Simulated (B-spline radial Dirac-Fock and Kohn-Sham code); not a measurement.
**Mc: non-radiative channels of the 4p3/2 vacancy**

System: neutral moscovium, configuration [Rn] 5f14 6d10 7s2 7p3 (predicted ground configuration).

Input file task.json (cfg lists n, l and occupation; rrms is the nuclear radius in fm):

```json
{"items": [{
  "Z": 115,
  "q": 0,
  "cfg": [[1, 0, 2], [2, 0, 2], [2, 1, 6], [3, 0, 2], [3, 1, 6], [3, 2, 10], [4, 0, 2], [4, 1, 6], [4, 2, 10], [4, 3, 14], [5, 0, 2], [5, 1, 6], [5, 2, 10], [5, 3, 14], [6, 0, 2], [6, 1, 6], [6, 2, 10], [7, 0, 2], [7, 1, 3]],
  "A": 290,
  "rrms": 6.1036,
  "do": ["binding", "quiet", "decay"],
  "holes": ["K", "L1", "L2", "L3", "M1", "M2", "M3", "M4", "M5", "N1", "N2", "N3", "N4", "N5", "N6", "N7"]
}]}
```

Launch: `python xray_run.py task.json out`

These are calculated numbers from an atomic code on a B-spline grid; the model is one-electron (LDA, Dirac) transition rates at Dirac-Fock energies. Kinetic energies are configuration averages from the vacuum level; the two-hole energies are estimated from single-hole states.

| transition | kinetic energy (eV) | width (meV) | share (%) |
| --- | --- | --- | --- |
| N3-N4O4 | 5.42 | 260 | 2.2 |
| N3-N4O5 | 41.36 | 356 | 3.1 |
| N3-N6O1 | 118.7 | 299 | 2.6 |
| N3-N5O4 | 143.0 | 1440 | 12.4 |
| N3-N7O1 | 158.9 | 605 | 5.2 |
| N3-N5O5 | 180.5 | 1630 | 14.1 |
| N3-N7O2 | 279.8 | 272 | 2.3 |
| N3-N5P1 | 335.7 | 367 | 3.2 |
| N3-N5P2 | – | 384 | 3.3 |
| N3-N5O6 | 397.5 | 354 | 3.1 |
| N3-N5O7 | 405.8 | 414 | 3.6 |
| N3-N5P3 | 443.9 | 272 | 2.4 |
| N3-N6O3 | 498.8 | 602 | 5.2 |
| N3-N5P5 | 509.1 | 204 | 1.8 |
| N3-N7O3 | 539.1 | 722 | 6.2 |
| N3-N7O7 | 980.5 | 188 | 1.6 |

A dash stands for an energy that rests on an unreliable hole state.

Coster-Kronig rates are the weakest part of this model and often come out 1.5 to 2.5 times too large. The listed channels hold 72 % of the non-radiative rate. Summed by principal shells, of 11.6 eV in all: NNO 69.4 %, NNP 17.8 %, NOO 9.3 %, NOP 2.1 %, NNQ 1.2 %.
